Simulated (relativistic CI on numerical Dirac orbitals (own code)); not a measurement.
**Hs⁶³⁺: sensitivity of the levels to the model**

Base calculation: Dirac-Coulomb-Breit CI, orbitals from a KLI potential per configuration, QED by a radiative potential, unscaled Slater integrals.

Configuration list (outside the closed core [Ar] 3d10): 4s2.4p6.4d9, 4s2.4p6.4d8.4f, 4s2.4p5.4d10, 4s2.4p5.4d9.4f, 4s.4p6.4d10, 4s.4p6.4d9.4f, 4s2.4p6.4d8.5s, 4s2.4p6.4d7.4f.5s, 4s2.4p6.4d8.5p, 4s2.4p6.4d8.5d, 4s2.4p5.4d9.5s, 4s2.4p6.4d7.5s2, 4s2.4p6.4d6.4f.5s2, 4s2.4p5.4d7.4f.5s2, 4s.4p6.4d7.4f.5s2. Double excitations out of closed p, d and f shells are left out; levels of such configurations are missing from the list, as are those of other unlisted configurations, and high levels can miss mixing partners.

The lowest level and the first level of each name with at least 55 % of one term (blank where a level has no safe partner in the second run):

| Level | Base (eV) | Shift (eV) |
| --- | --- | --- |
| 4s2.4p6.4d9 2D_5/2 | 0.000 | 0.000 |
| 4s2.4p6.4d9 2D_3/2 | 126.024 | -0.097 |
| 4s2.4p6.4d8.4f 4I°_15/2 | 398.094 | +0.901 |
| 4s2.4p6.4d8.4f 4H°_13/2 | 402.215 | +0.545 |
| 4s2.4p5.4d10 2P°_3/2 | 452.997 | +1.671 |
| 4s2.4p6.4d8.4f 4F°_3/2 | 478.311 | +1.655 |
| 4s2.4p6.4d8.4f 4I°_11/2 | 486.149 | +0.757 |
| 4s2.4p6.4d8.4f 2K°_13/2 | 490.056 | +0.333 |
| 4s2.4p6.4d8.4f 2I°_11/2 | 504.951 | -1.118 |
| 4s2.4p6.4d8.4f 4I°_13/2 | 524.030 | +0.819 |
| 4s2.4p6.4d8.4f 2K°_15/2 | 528.322 | +0.338 |

At this charge energies of transitions that change n are usually good to better than 1 %, and those within a shell (Δn = 0) to a few per cent.

(1) One thing was changed in a second run, which moved the levels as shown. Which?
A. Breit term removed
B. non-relativistic limit
C. QED terms removed
D. configuration mixing switched off
E. valence Slater integrals scaled by 0.9

## Answers

(1) E. Valence Slater integrals scaled by 0.9. Scaling acts on the splittings between terms and on the mixing, and leaves the fine structure of pure LS terms nearly alone; in jj coupling it moves the levels of one term differently.

LS names give the leading component of a level, which can be under half, so a name can repeat, a term be missing and a line seem to break the LS rules.

Two timed runs behind this took 2.2 s of wall time each, on one thread of AMD EPYC 7R43 (Zen 3). The hosts were shared with other jobs.
